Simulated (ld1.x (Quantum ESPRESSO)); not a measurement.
Plane-wave convergence, TM potential for Ni

Ni, norm-conserving Troullier–Martins (Kleinman–Bylander form), made with ld1.x (Quantum ESPRESSO) 7.5 (PBE, scalar-relativistic). Core [Ne], reference 3s2 3p6 3d8 4s2 4p0. Waves: 3p (bound): rc 0.85 bohr; 3d (bound): rc 1.30 bohr; 4f channel at 0.1 Ry: rc 1.30 bohr; 3s (bound): rc 0.65 bohr. Local part: the s channel. Core correction: a·sin(br)/r model core inside 0.60 bohr.

Occupied shells without a wave of their own: 4s. They enter only through the test configuration that unscreens the potential, and ld1.x also counts them in the model core charge.

The pseudo-atom Hamiltonian at the reference potential is diagonalised in spherical Bessel functions j_l(qr) that vanish at 20 bohr, with q² up to the cutoff. All-electron valence levels (Ry): 3p -5.2469, 4p -0.0900, 3d -0.6522, 3s -8.1627, 4s -0.4147.

Task: How do the lowest levels (Ry) of each channel move with the cutoff, and are there ghosts?

Result:

```json
{"cutoff (Ry)": "8", "p #1": "-1.4410", "p #2": "-0.0048", "p #3": "0.0815", "d #1": "0.0619", "f #1": "0.1130", "f #2": "0.2392", "s #1": "-6.2633", "s #2": "-0.2725", "s #3": "0.0173", "Σ f·Δε (mRy)": "32638.2"}
{"cutoff (Ry)": "18", "p #1": "-3.3395", "p #2": "-0.0425", "p #3": "0.0615", "d #1": "0.0615", "f #1": "0.1130", "f #2": "0.2392", "s #1": "-6.8648", "s #2": "-0.3360", "s #3": "0.0109", "Σ f·Δε (mRy)": "19914.1"}
{"cutoff (Ry)": "35", "p #1": "-4.8614", "p #2": "-0.0780", "p #3": "0.0517", "d #1": "0.0604", "f #1": "0.1130", "f #2": "0.2392", "s #1": "-7.1222", "s #2": "-0.3470", "s #3": "0.0099", "Σ f·Δε (mRy)": "10236.8"}
{"cutoff (Ry)": "55", "p #1": "-5.2022", "p #2": "-0.0886", "p #3": "0.0495", "d #1": "0.0070", "f #1": "0.1130", "f #2": "0.2392", "s #1": "-7.7219", "s #2": "-0.3840", "s #3": "0.0067", "Σ f·Δε (mRy)": "6491.8"}
{"cutoff (Ry)": "90", "p #1": "-5.2379", "p #2": "-0.0901", "p #3": "0.0492", "d #1": "-0.5396", "f #1": "0.1130", "f #2": "0.2392", "s #1": "-8.0953", "s #2": "-0.4125", "s #3": "0.0043", "Σ f·Δε (mRy)": "1099.8"}
{"cutoff (Ry)": "140", "p #1": "-5.2450", "p #2": "-0.0903", "p #3": "0.0491", "d #1": "-0.6512", "f #1": "0.1130", "f #2": "0.2392", "s #1": "-8.1233", "s #2": "-0.4156", "s #3": "0.0040", "Σ f·Δε (mRy)": "102.8"}
{"cutoff (Ry)": "230", "p #1": "-5.2469", "p #2": "-0.0904", "p #3": "0.0491", "d #1": "-0.6521", "f #1": "0.1130", "f #2": "0.2392", "s #1": "-8.1562", "s #2": "-0.4174", "s #3": "0.0039", "Σ f·Δε (mRy)": "15.5"}
{"cutoff (Ry)": "400", "p #1": "-5.2470", "p #2": "-0.0904", "p #3": "0.0491", "d #1": "-0.6522", "f #1": "0.1130", "f #2": "0.2392", "s #1": "-8.1622", "s #2": "-0.4179", "s #3": "0.0038", "Σ f·Δε (mRy)": "0.0"}
```

Result: no extra level below or beside the all-electron valence levels (p, d, f, s tested); 10 mRy is reached at 260 Ry and 1 mRy at over 300 Ry.

ld1.x takes every shell without a wave as core, so the model core holds the 4s electrons as well and exchange and correlation see them twice. This cancels in the reference configuration, but the file is broken for other ones, and its errors say nothing about a proper core correction. Its largest configuration-test error is -1413 meV.

Timing: the run behind this took 1.7 s on one thread (processor not recorded).
